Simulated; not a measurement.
Basis sets compared for InH2(NMe2) (C2H8InN). Total charge 0; singlet. Geometry PBE0-D4/def2-SVP. The program on 2 threads of Arm Neoverse V2 on a shared host; times are rough, and most runs start from earlier orbitals.

```xyz
12

C     1.1797    0.5265   -0.6074
C     0.2474   -0.8763    1.0997
In   -1.8908    0.4637   -0.6519
N    -0.0149    0.0049   -0.0040
H    -3.1455   -0.2973    0.2438
H    -1.9238    1.5398   -1.9923
H     1.7952    1.1037    0.1146
H     0.9419    1.1986   -1.4466
H     1.8345   -0.2784   -1.0033
H    -0.6887   -1.2548    1.5390
H     0.8512   -1.7578    0.7971
H     0.8139   -0.3727    1.9113
```

In the def2 sets In takes a core potential; there is no spin–orbit coupling. Another isomer (singlet) lies 1.06 eV lower at PBE0-D4/def2-TZVP; other spin states weren't run for this one.

Binding counts from free atoms (C triplet, In doublet, N quartet, H doublet) in the same basis, without a counterpoise term.

```csv
level,functions,energy (Eh),HOMO (eV),LUMO (eV),binding per atom (eV),wall time
PBE-D4/def2-SVP,108,-325.5901,-4.74,-1.81,3.45,1.8 s
PBE0-D4/def2-SVP,108,-325.6108,-5.85,-1.14,3.40,2.2 s
```

Task: Estimate the rows for PBE-D4/def2-TZVP (with forces), PBE0-D4/def2-TZVP.

Result: 
```tsv
level	functions	energy (Eh)	HOMO (eV)	LUMO (eV)	binding per atom (eV)	wall time
PBE-D4/def2-TZVP (with forces)	191	-325.7510	-4.81	-1.90	3.43	3.7 s
PBE0-D4/def2-TZVP	191	-325.7671	-5.92	-1.24	3.38	4.3 s
```
